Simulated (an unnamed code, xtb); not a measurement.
One start relaxed at several levels (xtb for GFN2-xTB, else the unnamed code in def2-TZVPD; the unnamed code runs restricted): [Al(OH)4]− (intended: SMILES [OH][Al-]([OH])([OH])[OH]), every atom displaced at random, sigma 0.40 A.

```xyz
9

Al     0.2288     0.4148    -0.0979
O     -0.0061     0.2346    -1.3724
H      0.0575    -0.0863    -2.6351
O      0.3328     1.2082     1.4687
H      0.0455     2.4456     0.9383
O     -1.4922    -0.2769    -0.1053
H     -1.0521    -1.6644     0.3997
O     -0.0722    -1.2567     0.8113
H      1.9579    -1.0188     0.5927
```
Charge -1, spin multiplicity 1.

Bonds are judged by distance (1.2 times the sum of covalent radii, 1.32 for bridging hydrogen, 1.5 where pieces are held stiffly; atoms across a flat four-ring of two O, N, S or halogen bridges, and doubly bridged s-block atoms, are not joined).

```tsv
level	first stationary point	lowering from it (kcal/mol)	final structure	point group	Al–O bonds (Å)	O–H bonds (Å)	lowest mode (cm⁻¹)	rough cost (core-s, shared machine)
GFN2-xTB	minimum	0.0	lost Al–O, O–H, O–H; formed Al–H, O–O, H–O (bonds: 1 Al–H, 3 Al–O, 3 H–O, 1 O–O)	C1	1.698 to 1.800	0.945 to 0.966	89	-
PBE	minimum	0.0	same bonds	S4	1.791	0.969	127	500
PBE0	minimum	0.0	same bonds	S4	1.772	0.957	128	1000
```

GFN2-xTB: Another start of this set ends 66.4 kcal/mol lower at this level (the intended structure, SMILES [OH][Al-]([OH])([OH])[OH]; D2).
